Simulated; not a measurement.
The hassium ion Hs+ inside a hard spherical wall (all orbitals vanish at R), configuration held at [Rn] 5f14 6d5 7s2 and not refilled when levels cross. Calculated with a radial shooting solver on a logarithmic mesh with Libxc functionals: scalar-relativistic Kohn-Sham, LDA (Slater exchange, VWN5 correlation), spin-polarised, spherical densities, finite nucleus; open shells are filled with parallel spins first (spin-orbit coupling, left out, can overturn this in heavy ions); Fermi nuclear charge, rms radius 5.97 fm (estimated from 0.836 A^(1/3) + 0.57 fm). Eigenvalues in eV for spin up, with the zero of energy where the potential of the charges vanishes at infinity; a dash marks a level that is unbound or too diffuse for the functional's potential to be trusted. A positive occupied level is held by the wall or, in an anion where self-interaction has pushed it up, behind a barrier. The pressure on the wall is -dE/dV.

R (bohr)  E (hartree)  kinetic (hartree)    e(6p)    e(5f)    e(7s)    e(6d)  e(7p, empty)  e(7d, empty)  pressure (GPa)
free      -42504.8986          54564.923  -58.052  -53.140  -16.743  -15.379        -7.735        -2.178               0
15        -42504.8986          54564.923  -58.052  -53.140  -16.743  -15.379        -7.735        -2.129        < 0.0001
12        -42504.8986          54564.923  -58.052  -53.140  -16.743  -15.379        -7.735        -1.967        < 0.0001
10        -42504.8986          54564.923  -58.051  -53.139  -16.742  -15.378        -7.727        -1.610        0.000292
6         -42504.8875          54565.044  -57.719  -52.790  -16.441  -15.080        -6.694         3.428            1.27
2.5       -42498.7887          54594.026  -32.580  -24.306   35.451   16.386        75.103        126.86            4940
1.5       -42424.5786          54878.442   109.69   87.742   384.95   208.18        504.82        622.39          261000

Cost: 7 timed runs behind this needed 0.34 to 0.4 s of wall time each (median 0.37 s), on one thread (processor not recorded).
